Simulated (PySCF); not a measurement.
Two species compared at the same levels of theory.

First species: C5H9OPSi.
Z-matrix (Å and degrees, GFN2-xTB geometry), rows numbered from 1:
```
C 
P   1  1.8519
Si  2  2.2478  1  100.13
C   2  1.8000  1   98.54  3    99.05
C   4  1.3687  2  134.05  1    23.51
C   5  1.4149  4  106.01  2   175.46
C   6  1.3588  5  106.16  4    -0.60
O   7  1.3447  6  110.64  5     0.12
H   1  1.0887  2  108.99  3  -173.78
H   1  1.0877  2  108.28  3    68.33
H   1  1.0882  2  111.56  3   -52.56
H   3  1.4595  2  107.25  1   170.85
H   3  1.4684  2  113.01  1    49.70
H   3  1.4642  2  106.44  1   -69.89
H   5  1.0709  4  127.06  2    -4.87
H   6  1.0711  5  126.83  4   179.45
H   7  1.0719  6  132.22  5   179.76
```

Second species: C2H10O2SSi2.
SMILES: `COCS[SiH2]O[SiH3]`

Levels: CAM-B3LYP/def2-SVPD for dipole moment, HOMO energy, LUMO energy, HOMO–LUMO gap, static isotropic polarisability and electronic spatial extent ⟨r²⟩ about the centre of nuclear charge; TDDFT CAM-B3LYP/def2-SVPD for lowest singlet excitation; TDA CAM-B3LYP/def2-SVPD for lowest triplet excitation (Tamm–Dancoff); GFN2-xTB for rotational constant A and rotational constant C. Geometries: GFN2-xTB. Each species is one conformer at its optimised geometry, gas phase, non-relativistic unless stated. Electronic properties by PySCF.

The conformers computed, where there is a choice (atom-mapped SMILES and torsion angles):
- `[CH3:1][P:2]([SiH3:3])[c:4]1[cH:5][cH:6][cH:7][o:8]1`: C1–P2–C4–C5 24°
- `[CH3:1][O:2][CH2:3][S:4][SiH2:5][O:6][SiH3:7]`: C1–O2–C3–S4 173°, O2–C3–S4–Si5 -39°, C3–S4–Si5–O6 -49°

```csv
property,column X,column Y
dipole moment,1.60 D,2.71 D
HOMO energy,-7.18 eV,-8.24 eV
LUMO energy,0.81 eV,0.72 eV
HOMO–LUMO gap,7.99 eV,8.96 eV
lowest singlet excitation,5.27 eV,5.76 eV
lowest triplet excitation (Tamm–Dancoff),3.69 eV,5.32 eV
static isotropic polarisability,115.1 au,102.6 au
electronic spatial extent ⟨r²⟩ about the centre of nuclear charge,1450 bohr²,1514 bohr²
rotational constant A,2.493 GHz,1.628 GHz
rotational constant C,0.833 GHz,0.829 GHz
```

Problem. Which column belongs to which species?

Solution. Column X is the first species and column Y the second. The first has 17 atoms and 76 electrons, the second 17 and 82.

Problem. How does each property change from the first species to the second?

Solution. dipole moment +1.11 D; HOMO energy -1.06 eV; LUMO energy -0.09 eV; HOMO–LUMO gap +0.97 eV; lowest singlet excitation +0.49 eV; lowest triplet excitation (Tamm–Dancoff) +1.63 eV; static isotropic polarisability -12.5 au; electronic spatial extent ⟨r²⟩ about the centre of nuclear charge +64 bohr²; rotational constant A -0.865 GHz; rotational constant C -0.004 GHz.

On the first: The 8 singlets span 5.27 to 6.85 eV, and their oscillator strengths add up to 0.55. The polarisability is 17.06 Å³ as a volume (1 au = 0.148185 Å³), or 1.52 au for each of the 76 electrons.

On the second: The principal polarisabilities are 92.3, 106.4 and 109.2 au; their mean is the isotropic value.

Cost: of two timed runs behind this (TDDFT CAM-B3LYP/def2-SVPD; inputs of 17 atoms), the shorter took 68 s of wall time and the longer 2.4 min, on one thread of Intel Xeon at 2.5 GHz (where recorded). Some hosts were shared with other jobs.
